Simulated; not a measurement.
The multiplicity was assumed; other spin states weren't computed. def2 core potentials replace the inner electrons of W.

B3LYP has the VWN-RPA correlation part, as in Gaussian. 

W@Si12 (charge 0, multiplicity 1)

Computed with B3LYP-D3(BJ)/def2-TZVP // r2SCAN-D4/def2-SVP run with an electronic-structure code.

```yaml
HOMO: -6.22 eV
dipole_moment: 0.00 D
LUMO: -3.49 eV
HOMO–LUMO gap: 2.73 eV
vertical ionisation energy (Delta-SCF): 7.54 eV
vertical electron affinity (Delta-SCF): 2.45 eV
charge on the central atom (Mulliken): 1.24 e
total_energy: -96369.24 eV
cost: very roughly 70 core-minutes
```

Bonded distances (Å): W1–Si2 2.667, W1–Si3 2.666, W1–Si4 2.667, W1–Si5 2.667, W1–Si6 2.667, W1–Si7 2.666, W1–Si8 2.666, W1–Si9 2.667, W1–Si10 2.666, W1–Si11 2.667, W1–Si12 2.666, W1–Si13 2.667, Si2–Si3 2.378, Si2–Si7 2.378, Si2–Si8 2.415, Si3–Si4 2.378, Si3–Si9 2.415, Si4–Si5 2.378, Si4–Si10 2.415, Si5–Si6 2.378, Si5–Si11 2.415, Si6–Si7 2.378, Si6–Si12 2.415, Si7–Si13 2.415, Si8–Si9 2.378, Si8–Si13 2.378, Si9–Si10 2.378, Si10–Si11 2.378, Si11–Si12 2.378, Si12–Si13 2.378. Angles (°): Si2–W1–Si3 52.9, Si2–W1–Si4 101.1, Si2–W1–Si5 126.2, Si2–W1–Si6 101.1, Si2–W1–Si7 52.9, Si2–W1–Si8 53.8, Si2–W1–Si9 78.9, Si2–W1–Si10 127.0, Si2–W1–Si11 180.0, Si2–W1–Si12 127.0, Si2–W1–Si13 78.9, Si3–W1–Si4 53.0, Si3–W1–Si5 101.1, Si3–W1–Si6 126.2, Si3–W1–Si7 101.1, Si3–W1–Si8 78.9, Si3–W1–Si9 53.9, Si3–W1–Si10 78.9, Si3–W1–Si11 127.1, Si3–W1–Si12 180.0, Si3–W1–Si13 127.0, Si4–W1–Si5 52.9, Si4–W1–Si6 101.1, Si4–W1–Si7 126.1, Si4–W1–Si8 127.1, Si4–W1–Si9 78.9, Si4–W1–Si10 53.8, Si4–W1–Si11 78.9, Si4–W1–Si12 127.1, Si4–W1–Si13 180.0, Si5–W1–Si6 52.9, Si5–W1–Si7 101.1, Si5–W1–Si8 180.0, Si5–W1–Si9 127.0, Si5–W1–Si10 78.9, Si5–W1–Si11 53.8, Si5–W1–Si12 78.9, Si5–W1–Si13 127.0, Si6–W1–Si7 53.0, Si6–W1–Si8 127.1, Si6–W1–Si9 180.0, Si6–W1–Si10 127.0, Si6–W1–Si11 78.9, Si6–W1–Si12 53.9, Si6–W1–Si13 78.9, Si7–W1–Si8 78.9, Si7–W1–Si9 127.1, Si7–W1–Si10 180.0, Si7–W1–Si11 127.1, Si7–W1–Si12 78.9, Si7–W1–Si13 53.8, Si8–W1–Si9 53.0, Si8–W1–Si10 101.1, Si8–W1–Si11 126.1, Si8–W1–Si12 101.1, Si8–W1–Si13 52.9, Si9–W1–Si10 52.9, Si9–W1–Si11 101.1, Si9–W1–Si12 126.1, Si9–W1–Si13 101.1, Si10–W1–Si11 52.9, Si10–W1–Si12 101.1, Si10–W1–Si13 126.2, Si11–W1–Si12 53.0, Si11–W1–Si13 101.1, Si12–W1–Si13 52.9, W1–Si2–Si3 63.5, W1–Si2–Si7 63.5, W1–Si2–Si8 63.1, Si3–Si2–Si7 119.9, Si3–Si2–Si8 90.0, Si7–Si2–Si8 90.0, W1–Si3–Si2 63.5, W1–Si3–Si4 63.5, W1–Si3–Si9 63.1, Si2–Si3–Si4 120.0, Si2–Si3–Si9 90.0, Si4–Si3–Si9 90.0, W1–Si4–Si3 63.5, W1–Si4–Si5 63.5, W1–Si4–Si10 63.1, Si3–Si4–Si5 120.0, Si3–Si4–Si10 90.0, Si5–Si4–Si10 90.0, W1–Si5–Si4 63.5, W1–Si5–Si6 63.5, W1–Si5–Si11 63.1, Si4–Si5–Si6 120.0, Si4–Si5–Si11 90.0, Si6–Si5–Si11 90.0, W1–Si6–Si5 63.5, W1–Si6–Si7 63.5, W1–Si6–Si12 63.1, Si5–Si6–Si7 120.0, Si5–Si6–Si12 90.0, Si7–Si6–Si12 90.0, W1–Si7–Si2 63.5, W1–Si7–Si6 63.5, W1–Si7–Si13 63.1, Si2–Si7–Si6 120.1, Si2–Si7–Si13 90.0, Si6–Si7–Si13 90.0, W1–Si8–Si2 63.1, W1–Si8–Si9 63.5, W1–Si8–Si13 63.5, Si2–Si8–Si9 90.0, Si2–Si8–Si13 90.0, Si9–Si8–Si13 120.0, W1–Si9–Si3 63.1, W1–Si9–Si8 63.5, W1–Si9–Si10 63.5, Si3–Si9–Si8 90.0, Si3–Si9–Si10 90.0, Si8–Si9–Si10 120.0, W1–Si10–Si4 63.1, W1–Si10–Si9 63.5, W1–Si10–Si11 63.5, Si4–Si10–Si9 90.0, Si4–Si10–Si11 90.0, Si9–Si10–Si11 120.0, W1–Si11–Si5 63.1, W1–Si11–Si10 63.5, W1–Si11–Si12 63.5, Si5–Si11–Si10 90.0, Si5–Si11–Si12 90.0, Si10–Si11–Si12 120.0, W1–Si12–Si6 63.1, W1–Si12–Si11 63.5, W1–Si12–Si13 63.5, Si6–Si12–Si11 90.0, Si6–Si12–Si13 90.0, Si11–Si12–Si13 120.1, W1–Si13–Si7 63.1, W1–Si13–Si8 63.5, W1–Si13–Si12 63.5, Si7–Si13–Si8 90.0, Si7–Si13–Si12 90.0, Si8–Si13–Si12 119.9.
Charge 0, spin multiplicity 1.
